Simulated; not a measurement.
Problem. Bh3+, 104 electrons, occupied as [Rn] 5f14 6d4 (the NIST ground configuration). All-electron calculation, scalar-relativistic Kohn-Sham, r2SCAN, spin-polarised, spherical densities, finite nucleus; open shells are filled with parallel spins first (spin-orbit coupling, left out, can overturn this in heavy ions); meta-GGA in the generalised Kohn-Sham scheme; Fermi nuclear charge, rms radius 5.97 fm (estimated from 0.836 A^(1/3) + 0.57 fm). Program: a radial shooting solver on a logarithmic mesh with Libxc functionals. Some entries of the table are withheld. Estimate them.

orbital,occ.,eigenvalue (eV),r(max) (bohr)
1s down,1,-170065.9,0.005937
1s up,1,-170065.8,0.005937
2s up,1,-33922.88,0.03746
2s down,1,-33922.70,0.03746
2p up,3,-26293.95,0.03389
2p down,3,-26293.80,0.03389
3s up,1,-9007.815,0.1076
3s down,1,-9007.806,0.1076
3p up,3,-6952.267,0.1146
3p down,3,-6952.253,0.1146
3d up,5,-5575.566,0.09472
3d down,5,-5575.478,0.09472
4s up,1,-2529.777,0.2385
4s down,1,-2529.681,0.2385
4p up,3,-1861.780,0.2629
4p down,3,-1861.717,0.2629
4d up,5,-1334.792,0.2655
4d down,5,-1334.698,0.2655
4f up,7,-827.5745,0.2254
4f down,7,-827.4753,0.2254
5s up,1,-643.0149,0.4802
5s down,1,-642.6874,0.4802
5p up,3,-425.6901,0.5435
5p down,3,-425.4387,0.5436
5d up,5,-238.1686,0.6000
5d down,5,-237.9786,0.6002
6s up,1,-128.2582,0.9794
6s down,1,-127.1763,0.9760
6p up,3,-74.4176,1.193
6p down,3,-71.7865,1.181
5f up,7,-65.7308,0.6847
5f down,7,-65.1775,0.6843
6d up,4,-32.2482,1.597
7s up,0,-31.9698,2.232
6d down,0,-28.0832,1.562
7s down,0,-27.7265,2.263
7p up,0,-20.5404,(1)

Solution. 
(1) 7p up r(max) (bohr): 2.923

Cost: the run behind this took 0.32 s of wall time on one thread (processor not recorded).
